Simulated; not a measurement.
The numbers below are computed, except where a source is named.
Exchange energies: the exact (Fock) value of the Kohn-Sham orbitals and density-functional approximations, in hartree. Species: I20+ [Ar] 3d10 4s2 4p3; Mo [Kr] 4d5 5s1; Ti4+ [Ar]; Ba [Xe] 6s2; Tl+ [Hg]. Code: a radial shooting solver on a logarithmic mesh with Libxc functionals. Model: non-relativistic Kohn-Sham, exchange-only B88, spin-polarised, spherical densities, point nucleus. Every spin shell is full or empty, so the densities are truly spherical. Functionals are evaluated on that one density, not self-consistently.

\begin{tabular}{lrrrrr}
functional & I20+ & Mo & Ti4+ & Ba & Tl+ \\ \hline
exact & -155.339 & -119.752 & -39.6650 & -189.025 & -351.830 \\
LDA & -147.28 & -113.57 & -36.776 & -180.24 & -338.58 \\
PBEsol & -151.60 & -116.92 & -38.376 & -184.90 & -345.59 \\
RPBE & -154.98 & -119.56 & -39.629 & -188.56 & -351.08 \\
OPTX & -157.12 & -121.04 & -39.751 & -191.54 & -358.59 \\
AM05 & -147.94 & -114.03 & -37.107 & -180.80 & -339.26 \\
EV93 & -155.11 & -119.59 & -39.964 & -188.32 & -350.06 \\
TPSS & -154.88 & -119.56 & -39.715 & -188.40 & -350.36 \\
revTPSS & -153.86 & -118.75 & -39.430 & -187.25 & -348.70 \\
MS2 & -154.42 & -119.19 & -39.649 & -187.86 & -349.52 \\
TASK & -151.80 & -116.99 & -38.529 & -184.82 & -345.49 \\
MVS & -155.28 & -119.84 & -39.595 & -189.10 & -352.12 \\
\end{tabular}

Cost: 5 timed runs behind this took 0.18 to 0.43 s of wall time each (median 0.29 s), on one thread (processor not recorded).
